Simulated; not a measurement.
InCl2(nPr) (C3H7Cl2In). Charge 0, multiplicity 1. Geometry r2SCAN-D4/def2-SVP; atoms count from 1.

```xyz
13

In   -1.278    1.976    0.682
Cl   -2.818    1.961    2.467
Cl   -0.464    4.153    0.286
C    -0.631    0.216   -0.395
C     0.628   -0.413    0.205
C     1.068   -1.653   -0.574
H    -0.468    0.536   -1.438
H    -1.483   -0.485   -0.382
H     0.450   -0.690    1.260
H     1.452    0.321    0.217
H     1.292   -1.402   -1.623
H     1.973   -2.098   -0.132
H     0.279   -2.422   -0.574
```

In the def2 sets In takes a core potential; there is no spin–orbit coupling.

(1) Estimate the Mulliken populations from the PBE0/def2-TZVP orbitals of the program.

(2) And the Mayer bond orders between heavy atoms (over 0.3)?

Results:

(1) 
```json
{"atom": "In1", "charge (e)": "0.90"}
{"atom": "Cl2", "charge (e)": "-0.39"}
{"atom": "Cl3", "charge (e)": "-0.39"}
{"atom": "C4", "charge (e)": "-0.45"}
{"atom": "C5", "charge (e)": "-0.24"}
{"atom": "C6", "charge (e)": "-0.35"}
{"atom": "H7", "charge (e)": "0.15"}
{"atom": "H8", "charge (e)": "0.15"}
{"atom": "H9", "charge (e)": "0.12"}
{"atom": "H10", "charge (e)": "0.13"}
{"atom": "H11", "charge (e)": "0.12"}
{"atom": "H12", "charge (e)": "0.13"}
{"atom": "H13", "charge (e)": "0.12"}
```
Mulliken values depend strongly on the basis.

(2) In1–Cl2 0.95 (2.36 Å); In1–Cl3 0.95 (2.36 Å); In1–C4 0.91 (2.16 Å); C4–C5 1.02 (1.53 Å); C5–C6 0.99 (1.53 Å).
